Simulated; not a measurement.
Reactions of `[CH3][GeH2][BH][AlH2]`.

Program: an electronic-structure code. Geometries: PBE0-D4/def2-TZVP. ΔE: electronic, gas phase. CBS: MP2 limit from def2 TZ/QZ plus the TZ coupled-cluster correction, frozen cores. This one scheme is used for every species. Functionals use def2-TZVPP. def2 core potentials past Kr. For Br, Ge, Te outer-core shells are correlated without core-valence functions, which leaves a few kJ/mol of doubt a bond. Scalar relativity is left out up to krypton. Each species was taken in one conformer, which may not be the lowest. Close contacts that the SMILES don't draw, and that count in the energies: Al···F 2.14 Å in `FC[BH][AlH2]`.

| reaction | PBE-D4 (kJ/mol) | HF/CBS(def2) (kJ/mol) | CCSD(T)/CBS(def2) (kJ/mol) |
| --- | --- | --- | --- |
| `[CH3][GeH2][BH][AlH2]` + `O=COCO` → `[CH3][GeH2][O]C=O` + `OC[BH][AlH2]` | -72 | -87 | -77 |
| `[CH3][GeH2][BH][AlH2]` + `CBCl` → `C[BH][GeH2][CH3]` + `[AlH2][BH]Cl` | 21 | 21 | 20 |
| `[CH3][GeH2][BH][AlH2]` + `CCCCBr` → `CCC[BH][AlH2]` + `[CH3][GeH2][CH2]Br` | -15 | -11 | -14 |
| `[CH3][GeH2][BH][AlH2]` + `C=CF` → `[BH2][AlH2]` + `C=[C](F)[GeH2][CH3]` | 25 | 11 | 17 |
| `[CH3][GeH2][BH][AlH2]` + H₂Te → `[CH3][GeH2][TeH]` + `[BH2][AlH2]` | -60 | -81 | -67 |
| `[CH3][GeH2][BH][AlH2]` + `CSCF` → `FC[BH][AlH2]` + `C[S][GeH2][CH3]` | -94 | -97 | -99 |
| `[CH3][GeH2][BH][AlH2]` + `N[Si]1(Cl)CO1` → `[AlH2][NH][Si]1(Cl)CO1` + `[BH2][GeH2][CH3]` | -105 | -128 | -122 |

Largest T1 diagnostic: 0.015, for `O=COCO`.

Wall-clock times of runs on species here (3 to 15 atoms): PBE-D4/def2-TZVPP single point (21 runs), 0.3 to 8 s each on 2 to 4 threads, plus one NVIDIA H100 GPU for one of the runs; PBE0-D4/def2-TZVP vibrational analysis (15 runs), 1.5 s to 4.2 min each on 2 to 4 threads, plus one NVIDIA H100 GPU for one of the runs. They ran on various AMD EPYC, Arm Neoverse and Intel Xeon processors (where recorded). Some hosts and some GPUs were shared with other jobs. The program was a development build.
